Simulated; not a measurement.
Species: Hf III. Configuration: [Xe] 4f14 5d2. All-electron calculation, scalar-relativistic Kohn-Sham, B86b exchange with PBE correlation, spin-polarised, spherical densities, point nucleus; open shells are filled with parallel spins first (spin-orbit coupling, left out, can overturn this in heavy ions). Program: a radial shooting solver on a logarithmic mesh with Libxc functionals.

Radial electron density D(r) = 4 pi r^2 rho(r):

| r (bohr) | D(r) (e/bohr) | spin D(r) |
|---|---|---|
| 0.0009352 | 6.162 | -0.0000409 |
| 0.001247 | 9.610 | -0.0000635 |
| 0.001677 | 14.93 | -0.0000981 |
| 0.002255 | 22.71 | -0.000148 |
| 0.003007 | 33.23 | -0.000215 |
| 0.004043 | 47.29 | -0.000302 |
| 0.005436 | 63.95 | -0.000406 |
| 0.007308 | 80.84 | -0.000519 |
| 0.009748 | 93.47 | -0.000637 |
| 0.01311 | 98.03 | -0.000807 |
| 0.01762 | 93.25 | -0.00113 |
| 0.0235 | 87.03 | -0.00161 |
| 0.0316 | 92.88 | -0.00152 |
| 0.04248 | 115.0 | 0.00242 |
| 0.05666 | 131.4 | 0.0163 |
| 0.07617 | 119.3 | 0.0449 |
| 0.1024 | 100.8 | 0.0727 |
| 0.1377 | 112.7 | 0.0597 |
| 0.1837 | 114.7 | -0.000813 |
| 0.2469 | 74.71 | -0.0241 |
| 0.332 | 60.33 | 0.0586 |
| 0.4428 | 70.81 | 0.0905 |
| 0.5953 | 50.72 | -0.0300 |
| 0.8003 | 25.37 | 0.0364 |
| 1.067 | 15.53 | 0.534 |
| 1.435 | 8.922 | 1.07 |
| 1.93 | 3.453 | 1.05 |
| 2.594 | 0.9815 | 0.618 |
| 3.46 | 0.2469 | 0.222 |
| 4.652 | 0.04052 | 0.0400 |
| 6.254 | 0.002845 | 0.00284 |

D(r) has 4 maxima, at r = 0.0129, 0.0585, 0.163, 0.436 bohr, and minima at 0.0249, 0.106, 0.309 bohr, inside which lie 1.92, 11.07, 29.82 electrons.

Time and hardware: the run behind this needed 0.56 s on one thread (processor not recorded).
